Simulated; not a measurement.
The same atomization along the group F, Cl, Br.

Gas-phase electronic energies from the program, PBE0-D4/def2-TZVP geometries. CBS: MP2 limit from def2 TZ/QZ plus the TZ coupled-cluster correction, frozen cores. This one scheme is used for every species, atoms too. DFT in def2-TZVPP. No spin–orbit coupling; open shells (•) take unrestricted orbitals. Spin–orbit coupling would lower the free atoms: a little for B, C, Cl, F, Si; clearly for Br. Bonds to Br are less sure, by a few kJ/mol each and by 10 to 20 or more in all where they break to atoms, as the def2 sets lack core-valence functions. Scalar relativity is left out up to krypton. Each species was taken in one conformer, which may not be the lowest. Close contacts that the SMILES don't draw, and that count in the energies: Cl···B 2.22 Å in `B[SiH2]CCl`.

```
                                 reaction  CCSD(T)/CBS(def2) (kJ/mol)
  `B[SiH2]CF` → B• + C• + F• + 6 H• + Si•                        3306
`B[SiH2]CCl` → B• + C• + Cl• + 6 H• + Si•                        3207
`B[SiH2]CBr` → B• + C• + Br• + 6 H• + Si•                           ?
```

(1) Fill in the missing values. (An estimate is asked.)

Largest T1 diagnostic: 0.014, for B•.

## Answers

(1) Computed: `B[SiH2]CBr` → B• + C• + Br• + 6 H• + Si•: +3168.9 kJ/mol.

For atomizations the MP2-based limit and the directly extrapolated one differ by several kJ/mol either way, and by 10 to 25 for some Ge, Se and Sn compounds, so smaller differences from it don't rank the levels.

Wall times of runs on species here (10 atoms): PBE0-D4/def2-TZVPP single point (3 runs), 3.1 to 4.1 s each on 2 to 4 threads; PBE0-D4/def2-TZVP relaxation (3 runs), 28 to 60 s each on 2 to 4 threads; CCSD(T)/def2-TZVPP single point (3 runs), 93 s to 2.3 min each on 2 to 4 threads; PBE0-D4/def2-TZVP vibrational analysis (2 runs), 1.9 to 2.9 min each on 2 threads. The processor was Arm Neoverse V2. The hosts were shared, and the program was a development build.
